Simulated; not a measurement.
Input (wB97X-V/def2-TZVP):

Input:
```yaml
crystal:
  periodic: [false, false, false]
  atoms:
    - {symbol: F, position_ang: [-0.00000000, -0.00000000, -1.14968044]}
    - {symbol: H, position_ang: [0.00000000, 0.00000000, 0.00000000]}
    - {symbol: F, position_ang: [0.00000000, 0.00000000, 1.14968044]}
basis:
  gaussian:
    orbitals: def2-TZVP
hamiltonian:
  xc: {name: wB97X-V}
total_charge: -1
relax: {f_tol: 0.003, max_steps: 100}
```

End of the output:

```
84 factors; integrals over basis functions are off by at most 1.5e-5 eV
mean field: 0.16 GiB planned
mean field evaluation 1: about -5451.8756 eV, gradient 1.9e1 eV
mean field evaluation 2: about -5452.0974 eV, gradient 1.5e1 eV
mean field evaluation 4: about -5452.3642 eV, gradient 2.1e-1 eV
mean field evaluation 8: about -5452.3840 eV, gradient 1.7e-3 eV
mean field -5452.38402208 eV, -200.3714170528 hartree, gradient 1.6e-5 eV, S^2 0.000000; 0 other end points of the search recorded, 0 dependent functions left out
the calculation of the forces begins
reference -5452.38402148 eV, -200.3714170307 hartree; 10, 10 occupied and 58, 58 virtual orbitals, 356 factors
relax step   1: F+E_penalty+E_count = -5452.38402208 eV  Δ(F+E_penalty+E_count) = +0.000e0 eV  max|allowed force component| = 1.143e-1 eV/Å  Δτ_max = 0.0000 Å  (24 SCF iters, accepted)
these checks for a lower state are left out or cut short: starts, cluster_reference, orbital_swaps, neighbouring_geometries, increment
integrals: 0.01 GiB planned
356 factors; their error is unknown
integrals: 0.05 GiB planned
84 factors; integrals over basis functions are off by at most 1.5e-5 eV
mean field: 0.16 GiB planned
mean field evaluation 16: about -5452.3649 eV, gradient 7.3e-5 eV
mean field -5452.38443386 eV, -200.3714321856 hartree, gradient 6.7e-6 eV, S^2 0.000000; 0 other end points of the search recorded, 0 dependent functions left out
the calculation of the forces begins
reference -5452.38443326 eV, -200.3714321636 hartree; 10, 10 occupied and 58, 58 virtual orbitals, 356 factors
relax step   2: F+E_penalty+E_count = -5452.38443386 eV  Δ(F+E_penalty+E_count) = -4.118e-4 eV  max|allowed force component| = 4.116e-2 eV/Å  Δτ_max = 0.0026 Å  (28 SCF iters, accepted)
these checks for a lower state are left out or cut short: starts, cluster_reference, orbital_swaps, neighbouring_geometries, increment
integrals: 0.01 GiB planned
356 factors; their error is unknown
integrals: 0.05 GiB planned
84 factors; integrals over basis functions are off by at most 1.5e-5 eV
mean field: 0.16 GiB planned
mean field -5452.38449439 eV, -200.3714344100 hartree, gradient 1.4e-5 eV, S^2 0.000000; 0 other end points of the search recorded, 0 dependent functions left out
the calculation of the forces begins
reference -5452.38449379 eV, -200.3714343880 hartree; 10, 10 occupied and 58, 58 virtual orbitals, 356 factors
relax step   3: F+E_penalty+E_count = -5452.38449439 eV  Δ(F+E_penalty+E_count) = -6.053e-5 eV  max|allowed force component| = 3.407e-4 eV/Å  Δτ_max = 0.0015 Å  (20 SCF iters, accepted)
integrals: 0.01 GiB planned
356 factors; their error is unknown
integrals: 0.05 GiB planned
84 factors; integrals over basis functions are off by at most 1.5e-5 eV
mean field: 0.16 GiB planned
mean field evaluation 32: about -5451.8787 eV, gradient 1.9e1 eV
mean field -5452.38449439 eV, -200.3714344100 hartree, gradient 1.4e-5 eV, S^2 0.000000; 1 other end points of the search recorded, 0 dependent functions left out
the calculation of the forces begins
reference -5452.38449379 eV, -200.3714343880 hartree; 10, 10 occupied and 58, 58 virtual orbitals, 356 factors
Total energy: -5452.38449379 eV, -200.3714343880 hartree
Atom 0 at     0.000000    -0.000000    -1.145555 Å, force     0.000000    -0.000000    -0.000341 eV/Å
Atom 1 at    -0.000000     0.000000     0.000000 Å, force    -0.000000     0.000000     0.000000 eV/Å
Atom 2 at    -0.000000    -0.000000     1.145555 Å, force    -0.000000     0.000000     0.000341 eV/Å
Dipole moment:    -0.000000    -0.000000    -0.000000 e Å
```

It need not be the lowest isomer of its formula.
